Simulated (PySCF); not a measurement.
Values are calculated unless marked as measured or tabulated.
SiGeH5O2

The system: SiGeH5O2, a small molecule (built as: Ge site whose three back bonds go to SiH3, OH, H; end group O); neutral, doublet. The structure, one conformer, was relaxed in the gas phase by PBE0-D3(BJ)/def2-SVP. No frequency run checks that it is a minimum.

SMILES: [O][GeH]([OH])[SiH3]

```xyz
9

Ge   -0.986   -0.187   -0.236
Si    1.398    0.126   -0.326
O    -1.772    0.709    1.081
O    -0.988   -1.939    0.036
H    -1.774    0.221   -1.487
H     1.946   -0.610   -1.501
H     2.008   -0.378    0.939
H     1.666    1.589   -0.467
H    -1.453    0.446    1.952
```
(Å; atoms numbered from 1)

EPR values by unrestricted B3LYP, IGLO-III on O Si, def2-TZVP-core on Ge, pcH-1 on H (-core: s and p functions uncontracted, three tight s functions added).

(1) Predict g and the largest hyperfine couplings. Where does the spin sit?

(2) How do the isotropic couplings move with BHandHLYP?

Results:

(1) g = 2.0028, 2.0191, 2.0284. The spin sits on O4 (88 %, bonded to 1 Ge) by Mulliken populations.
```json
{"atom": "O4", "isotope": "17O", "isotropic (MHz)": "-39.5", "dipolar, principal values (MHz)": "-243.6, 121.4, 122.1"}
{"atom": "Si2", "isotope": "29Si", "isotropic (MHz)": "-72.5", "dipolar, principal values (MHz)": "-26.0, 12.4, 13.6"}
{"atom": "H5", "isotope": "1H", "isotropic (MHz)": "83.8", "dipolar, principal values (MHz)": "-3.0, -2.6, 5.6"}
{"atom": "H8", "isotope": "1H", "isotropic (MHz)": "37.9", "dipolar, principal values (MHz)": "-2.2, -0.3, 2.5"}
{"atom": "Ge1", "isotope": "73Ge", "isotropic (MHz)": "23.4", "dipolar, principal values (MHz)": "-2.7, 0.5, 2.2"}
{"atom": "H7", "isotope": "1H", "isotropic (MHz)": "-3.8", "dipolar, principal values (MHz)": "-2.6, -1.0, 3.7"}
```

(2) O4 -39.5 to -62.1 MHz, Si2 -72.5 to -56.0 MHz, H5 83.8 to 55.9 MHz, H8 37.9 to 26.6 MHz.

Hyperfine couplings lack scalar relativity, which matters from Cu on.

The 2 runs behind this took 6.2 min in all, one thread each of Arm Neoverse N1 on a shared host, launched as `OMP_NUM_THREADS=1 python cluster_run.py task.json out`.
